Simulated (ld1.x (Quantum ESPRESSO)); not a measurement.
# Br: PAW pseudisation with PBE, scalar-relativistic reference atom.

```
Element                 : bromine (Br)
Generator               : ld1.x (Quantum ESPRESSO) 7.5
Type                    : PAW
Functional              : PBE
Relativity              : scalar-relativistic
Frozen core             : [Ar] 3d10
Valence charge          : 7
Reference configuration : 4s2 4p5
Partial waves           : 4s (bound): rcut 0.90, rcutus 1.10 bohr; 4s channel at 3.15 Ry: rcut 0.90, rcutus 1.10 bohr; 4p (bound): rcut 1.65, rcutus 1.80 bohr; 4p channel at 1.6 Ry: rcut 1.65, rcutus 1.80 bohr; 4d channel at 0.45 Ry: rcut 1.50, rcutus 2.00 bohr
Local potential         : all-electron potential smoothed inside 1.50 bohr (lloc = -1)
Core correction         : Bessel-smoothed model core, default radius (core density twice the valence density)
Augmentation charge     : BG, radius 0.70 bohr
```

All-electron outer shells of the reference configuration (PBE, scalar-relativistic, ld1.x):

```
shell  level (eV)  outermost node (bohr)  outermost maximum (bohr)
   3p     -173.49                   0.21                      0.48
   3d      -66.72                      –                      0.43
   4s      -20.13                   0.67                      1.41
   4p       -7.86                   0.70                      1.66
```

Does the generator finish with these settings?

No. ld1.x (Quantum ESPRESSO) 7.5 stopped with "new_paw_hamiltonian: negative rho": the spherical valence density built from the smooth waves and the augmentation charge turned negative at some radius.

The run behind this lasted 0.27 s of wall time on one thread (processor not recorded).
